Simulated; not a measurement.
All-electron atom: Pa4+ in [Hg] 5f2 6p5 (not the ground configuration). Method: scalar-relativistic Kohn-Sham, r2SCAN, spin-polarised, spherical densities, finite nucleus; open shells are filled with parallel spins first (spin-orbit coupling, left out, can overturn this in heavy ions); meta-GGA in the generalised Kohn-Sham scheme; Fermi nuclear charge, rms radius 5.6995 fm; computed with a radial shooting solver on a logarithmic mesh with Libxc functionals.

Local quantities along the radius. ELF = 1/(1 + alpha^2) is the electron localisation function; alpha = (tau - tau_W)/tau_unif compares the Pauli kinetic energy density with that of the uniform gas (summed over spins). tau is taken from the large components.

```
   r/bohr * ELF (the largest magnitude, 0.999, reaches the edge; | marks zero)
  0.00136 |                                                      *
 0.001843 |                                                      *
 0.002498 |                                                      *
 0.003385 |                                                      *
 0.004551 |                                                      *
 0.006168 |                                                     *
  0.00836 |                                                   *
  0.01133 |                                         *
  0.01535 |                        *
  0.02064 |                  *
  0.02798 |                            *
  0.03792 |                                       *
  0.05139 |                                    *
  0.06909 |                    *
  0.09364 |                         *
   0.1269 |                                      *
    0.172 |                        *
   0.2331 |                    *
   0.3134 |                                      *
   0.4247 |                            *
   0.5756 |                  *
   0.7801 |                                   *
    1.049 |                        *
    1.421 |                        *
    1.926 |                                  *
    2.611 |                  *
    3.538 |*
    4.757 *
```

On this mesh the ELF has minima near r = 0.021, 0.080, 0.20, 0.49, 1.2 bohr, which separate the shells, and maxima near 0.044 (0.74), 0.13 (0.71), 0.31 (0.71), 0.78 (0.65), 1.9 (0.63).

Run time: the calculation behind this took 0.4 s of wall time on one thread (processor not recorded).
